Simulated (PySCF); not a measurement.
Gas-phase reaction: 5 Se(CH₃)₂ = 5 H₂Se + 2 CH₄ + 2 C₄H₆ (cyclic)

Energies from PySCF, thermal terms from the rigid-rotor harmonic-oscillator model, ideal gas at 1 bar. † marks an energy on the PBE0/def2-TZVP geometry and frequencies. MP2 freezes the core. All species are closed-shell singlets. Se: all electrons, no relativistic terms. MP2 isn't extrapolated to the basis-set limit.

PBE0/def2-QZVP† gives ΔH°(298 K) = 315 kJ.

What do PBE0/def2-SVP†, ωB97X-V/def2-TZVP†, MP2/def2-TZVPP† give?

PBE0/def2-SVP†: 270 kJ; ωB97X-V/def2-TZVP†: 328 kJ; MP2/def2-TZVPP†: 351 kJ. For scale, ΔH°(298 K) is 315 kJ at this level, 309 kJ at ωB97M-V/def2-TZVP†, and runs from 179 to 351 kJ over the 20 levels computed.
